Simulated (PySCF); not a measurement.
**Magnetisability: `C=C(CC)c1ccccc1`, C$_{10}$H$_{12}$**

Geometry:
| atom | x (Å) | y (Å) | z (Å) |
| --- | --- | --- | --- |
| C1 | -1.099 | 2.236 | 0.204 |
| C2 | -0.985 | 0.920 | 0.069 |
| C3 | -2.146 | -0.007 | 0.307 |
| C4 | -1.843 | -0.998 | 1.431 |
| C5 | 0.302 | 0.302 | -0.298 |
| C6 | 1.481 | 0.731 | 0.309 |
| C7 | 2.696 | 0.164 | -0.023 |
| C8 | 2.759 | -0.842 | -0.973 |
| C9 | 1.595 | -1.277 | -1.585 |
| C10 | 0.378 | -0.713 | -1.249 |
| H11 | -2.032 | 2.699 | 0.479 |
| H12 | -0.272 | 2.901 | 0.021 |
| H13 | -3.029 | 0.581 | 0.566 |
| H14 | -2.371 | -0.561 | -0.607 |
| H15 | -0.978 | -1.608 | 1.179 |
| H16 | -1.630 | -0.464 | 2.354 |
| H17 | -2.694 | -1.654 | 1.600 |
| H18 | 1.434 | 1.504 | 1.062 |
| H19 | 3.600 | 0.506 | 0.461 |
| H20 | 3.708 | -1.286 | -1.234 |
| H21 | 1.635 | -2.061 | -2.327 |
| H22 | -0.518 | -1.052 | -1.747 |

Method: PySCF, GIAO B3LYP/pcSseg-1 magnetisability, rotational g tensor and spin-rotation constants, non-relativistic, gas phase. Geometry: GFN2-xTB.

(1) How diamagnetic is it, and how anisotropic?

(2) Split it along the inertial axes a, b, c into diamagnetic and paramagnetic parts about the centre of mass, with the quadrupole moment.

(3) And the rotational g tensor?

Answers

(1) Isotropic -1557 × 10⁻³⁰ J/T², or -93.8 × 10⁻⁶ cm³/mol; principal values -2299, -1212, -1161 × 10⁻³⁰ J/T², anisotropy 1113 × 10⁻³⁰ J/T² (root of half the summed squared differences of the principal values). The susceptibility is in cgs units.

(2) 
| axis | χ (10⁻⁶ cm³/mol) | diamagnetic (10⁻⁶ cm³/mol) | paramagnetic (10⁻⁶ cm³/mol) | summed x² of all electrons (Å²) | quadrupole Θ (D Å) |
| --- | --- | --- | --- | --- | --- |
| a | -72.5 | -650.4 | 577.9 | 281.1 | +4.58 |
| b | -89.1 | -1413.4 | 1324.2 | 101.2 | +1.39 |
| c | -119.7 | -1622.0 | 1502.3 | 52.1 | -5.97 |

Anisotropies 2χaa − χbb − χcc = +63.9 and 2χbb − χaa − χcc = +13.9 × 10⁻⁶ cm³/mol. Θ is traceless in Buckingham's convention.

(3) 
| axis | rotational constant (GHz) | g | nuclear part | electronic part |
| --- | --- | --- | --- | --- |
| a | 2.4347 | -0.0416 | 0.6194 | -0.6611 |
| b | 0.9516 | -0.0080 | 0.5841 | -0.5920 |
| c | 0.8224 | +0.0066 | 0.5870 | -0.5804 |

Asymmetric top; isotopes 12C, 1H; no vibrational averaging.

The PySCF run behind this (22 atoms in its input) took 56 s of wall time on one thread of Arm Neoverse V1, with a peak memory of 1 GiB. The host was shared with other jobs.
